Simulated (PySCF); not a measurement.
Someone meant to run PySCF with HF/STO-3G on C4H11Ge (SMILES [CH2]C(C)[CH2][GeH3]), doublet, at a GFN2-xTB geometry.

The PySCF input:
```python
from pyscf import gto, scf

mol = gto.M(
    atom='''
C    -2.64509331   -0.82276541   -0.81047347
C    -1.42095029   -0.01714804   -0.67035448
C    -1.68742994    1.30634504    0.03801803
C    -0.36712574   -0.84309364    0.10748349
Ge    1.38766062    0.04858949    0.28047059
H    -3.42863532   -0.74836609   -0.08099224
H    -2.68584290   -1.62846416   -1.51839678
H    -0.99803285    0.18557672   -1.66427522
H    -2.44732141    1.87474809   -0.49348440
H    -2.03392437    1.12874667    1.05412618
H    -0.77504129    1.90166158    0.08030528
H    -0.75677919   -1.07860124    1.09974964
H    -0.21655203   -1.79553859   -0.40591313
H     1.42513809    1.07730803    1.36588330
H     2.46336539   -0.94465778    0.59334479
H     1.77208197    0.73269508   -0.99344755
''',
    basis='sto-3g',
    spin=1,
    verbose=5,
    unit='Bohr',
)

mf = scf.UHF(mol)
mf.kernel()
```

What the program printed (banner, timings and long lists left out):

```
PySCF version 2.14.0

[INPUT] verbose = 5
[INPUT] max_memory = 4000
[INPUT] num. atoms = 16
[INPUT] num. electrons = 67
[INPUT] charge = 0
[INPUT] spin (= nelec alpha-beta = 2S) = 1
[INPUT] symmetry False subgroup None
[INPUT] Mole.unit = Bohr
[INPUT] Symbol           X                Y                Z      unit          X                Y                Z       unit  Magmom
[...]
[INPUT] ---------------- BASIS SET ----------------
[INPUT] l, kappa, [nprim/nctr], expnt,             c_1 c_2 ...
[INPUT] H
[...]
                                0.62391373        0.53532814
                                0.1688554         0.44463454
[INPUT] Ge
[...]
                                400.0741292       0.5353281423
                                108.2756726       0.4446345422
[...]
                                41.91853304       0.3995128261
                                13.63320795       0.7001154689
[...]
                                4.33043264        0.2175436044
                                1.670815538       0.9166769611
[...]
                                0.363834215       0.0196064117
                                0.1606730254      1.131034442
[...]
                                41.91853304       0.6076837186
                                13.63320795       0.3919573931
[...]
                                4.33043264        0.5777664691
                                1.670815538       0.4846460366
[...]
                                0.363834215       0.5715227604
                                0.1606730254      0.5498949471
[...]
                                4.33043264        0.6555473627
                                1.670815538       0.286573259
[INPUT] C
[...]
                                13.045096         0.53532814
                                3.5305122         0.44463454
[...]
                                0.6834831         0.39951283
                                0.2222899         0.70011547
[...]
                                0.6834831         0.60768372
                                0.2222899         0.39195739

nuclear repulsion = 656.823404370449
number of shells = 31
number of NR pGTOs = 147
number of NR cGTOs = 49
basis = sto-3g
ecp = {}

******** <class 'pyscf.scf.uhf.UHF'> ********
method = UHF
initial guess = minao
damping factor = 0
level_shift factor = 0
DIIS = <class 'pyscf.scf.diis.CDIIS'>
diis_start_cycle = 1
diis_space = 8
diis_damp = 0
SCF conv_tol = 1e-09
SCF conv_tol_grad = None
[...]
 -3.90665706e-01  2.78338036e-01  6.65295234e-01  8.96549933e-01
  9.94782949e-01  1.09371924e+00  1.18191309e+00  1.32193391e+00
  1.48918020e+00  1.59975282e+00  1.74982490e+00  1.83559076e+00
  1.94237903e+00  2.37540550e+00  2.48918933e+00  2.83462452e+00
  4.07315195e+00]
multiplicity <S^2> = 0.75192447  2S+1 = 2.0019235
E1 = -4332.331911570869  E2 = 1480.847509683226  Ecoul = 1587.9297943092345  Exc = -107.08228462600846
cycle= 10 E= -2194.66099751719  delta_E= -3.56e-10  |g|= 3.86e-06  |ddm|= 7.25e-05
  alpha mo_energy =
[-4.01550038e+02 -5.14449532e+01 -4.64973067e+01 -4.64931725e+01
 -4.64926913e+01 -1.16661244e+01 -1.15619090e+01 -1.15203149e+01
 -1.14069483e+01 -7.33370189e+00 -5.38769251e+00 -5.35334882e+00
 -5.34805690e+00 -2.00879484e+00 -1.70913473e+00 -1.69484004e+00
 -1.67071791e+00 -1.58737544e+00 -1.55769854e+00 -1.52119383e+00
 -1.47972439e+00 -1.41608992e+00 -1.14220458e+00 -1.05593606e+00
 -1.00781419e+00 -9.80262965e-01 -9.07084359e-01 -8.05495606e-01
 -7.31525486e-01 -6.51473658e-01 -4.90388308e-01 -4.57786756e-01
 -4.30645490e-01 -2.94761546e-01  6.46653774e-01  8.94056382e-01
  9.91572495e-01  1.08922554e+00  1.17507933e+00  1.31416680e+00
  1.47914510e+00  1.56147109e+00  1.74040314e+00  1.82253209e+00
  1.92142029e+00  2.35434194e+00  2.44947703e+00  2.82366772e+00
  4.06050877e+00]
  beta  mo_energy =
[-4.01549491e+02 -5.14444401e+01 -4.64962661e+01 -4.64928970e+01
 -4.64925622e+01 -1.16626886e+01 -1.15524761e+01 -1.15181817e+01
 -1.13812687e+01 -7.33225133e+00 -5.38488223e+00 -5.35270898e+00
 -5.34781513e+00 -1.99390684e+00 -1.70257233e+00 -1.68153027e+00
 -1.66515047e+00 -1.58466497e+00 -1.55303961e+00 -1.50047697e+00
 -1.46479508e+00 -1.39914395e+00 -1.12724014e+00 -1.04604365e+00
 -9.77876286e-01 -9.38312088e-01 -8.87556705e-01 -7.83133207e-01
 -7.23009038e-01 -6.34196488e-01 -4.80873989e-01 -4.37568249e-01
 -3.90665830e-01  2.78338124e-01  6.65295523e-01  8.96550315e-01
  9.94783250e-01  1.09371945e+00  1.18191316e+00  1.32193374e+00
  1.48918035e+00  1.59975236e+00  1.74982499e+00  1.83559050e+00
  1.94237877e+00  2.37540506e+00  2.48918907e+00  2.83462451e+00
  4.07315171e+00]
multiplicity <S^2> = 0.75192444  2S+1 = 2.0019235
E1 = -4332.331909900204  E2 = 1480.8475080125418  Ecoul = 1587.9297924296955  Exc = -107.08228441715369
Extra cycle  E= -2194.66099751721  delta_E= -1.91e-11  |g|= 1.93e-06  |ddm|= 1.29e-05
converged SCF energy = -2194.66099751721  <S^2> = 0.75192444  2S+1 = 2.0019235
```

Question: Diagnose this run.

Answer: unit='Bohr' was typed over coordinates in ångström. The run ends without an error, but with the wrong result: -2194.66100 Eh against -2207.76006 Eh for the correct input (13.10 Eh). Signs: nuclear repulsion 656.82 Eh in place of 347.58 Eh; <S^2> 0.75 in place of 0.76. Mend: drop the unit.
```diff
     spin=1,
-    unit='Bohr',
 )
```
